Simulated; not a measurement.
Cost and result up the ladder for Cu(NH3)2(NCS)2 (C₂H₆CuN₄S₂) (15 atoms). Charge 0, multiplicity 2. Geometry: r2SCAN-D4/def2-SVP.

Cartesian coordinates in Å:
```
Cu 0.1547 0.1216 -0.0500
N 1.8932 0.6371 1.0305
H 1.8548 1.4541 1.6439
H 2.7766 0.6920 0.5191
H 1.9469 -0.1930 1.6277
N 0.5111 1.2453 -1.8021
H -0.4581 1.3342 -2.1200
H 1.0445 0.8122 -2.5588
H 0.8731 2.1943 -1.6892
N -1.7298 0.4447 -0.2361
C -2.7450 -0.1285 0.0528
S -4.1225 -0.8513 0.4263
N 0.2096 -1.6378 0.7206
C -0.5905 -2.4833 1.0168
S -1.6186 -3.6414 1.4183
```

The program on 4 threads of Arm Neoverse V2 on a shared host. Times are rough, and most runs start from the orbitals of an earlier one. PBE0-D4/def2-TZVP serves as the yardstick here, not as an exact answer. Differences are given only for rows in sets of like size (and for xTB, whose basis is part of the method), since another set adds its own error. Binding counts from free atoms at the same level (Cu doublet, N quartet, H doublet, C triplet, S triplet; other spins of the atoms weren't run), without zero-point energy or a counterpoise term.

The 6-31G sets use Cartesian d functions. B3LYP takes the VWN-RPA correlation. Correlated methods freeze 25 core orbitals. The rows differ in basis, and correlated rows in double-zeta sets carry the largest basis error. No other spin state of charge 0 was run.

Correlated methods converge slowly with the basis, most of all in double-zeta sets.

```tsv
level	functions	wall time	binding energy per atom (eV)	difference from PBE0-D4/def2-TZVP (eV)
HF/6-31G	121	4.4 s	2.27	–
LDA (SPW92)/def2-TZVP	341	6.5 s	4.55	0.72
PBE-D4/def2-SVP	181	6.5 s	4.08	–
B3LYP-D4/6-31G	121	6.5 s	3.76	–
PBE0-D4/def2-SVP	181	9 s	3.88	–
MP2/def2-SVP	181	11 s	3.56	–
PBE-D4/def2-TZVP (with forces)	341	13 s	4.02	0.19
r2SCAN-D4/def2-TZVP	341	33 s	3.86	0.03
PBE0-D4/def2-TZVP	341	41 s	3.83	0.00
r2SCANh-D4/def2-TZVP	341	59 s	3.79	-0.04
```
